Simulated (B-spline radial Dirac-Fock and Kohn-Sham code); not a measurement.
# Auger decay of the M3 hole in Fr⁺

System: Fr⁺ in the configuration [Xe] 4f14 5d10 6s2 6p6, inside a Watson sphere of charge -1 and radius 1.8 Å (a model of the Madelung potential; inside it an electron's potential energy is raised by 8.0 eV).

Method: one-electron (LDA, Dirac) transition rates at Dirac-Fock energies. Computed with a B-spline atomic structure program. Kinetic energies are configuration averages from the vacuum level; the two-hole energies are estimated from single-hole states.

```
transition  kinetic energy (eV)  width (meV)  share (%)
   M3-M5N4                16.17          758        6.6
   M3-M5N5                49.51          976        8.5
   M3-M4N6                228.8          210        1.8
   M3-M4N7                234.9          302        2.6
   M3-M5N6                362.1         2570       22.3
   M3-M5N7                371.4         3120       27.1
   M3-M5O1                401.2          263        2.3
   M3-M5O2                458.1          266        2.3
   M3-M5O3                495.5          302        2.6
   M3-M5O5                587.4          134        1.2
   M3-N3N3               1941.9          123        1.1
   M3-N3N4               2180.1          185        1.6
   M3-N3N5               2214.2          240        2.1
   M3-N3N6               2524.3          175        1.5
   M3-N3N7               2532.6          200        1.7
   M3-N6N7               3113.9          201        1.7
```

Coster-Kronig rates are the weakest part of this model and often come out 1.5 to 2.5 times too large. The listed channels hold 87 % of the non-radiative rate. Summed by principal shells, of 11.5 eV in all: MMN 68.9 %, MNN 14.9 %, MMO 11.3 %, MNO 3.0 %, MMP 1.3 %, MNP 0.3 %.
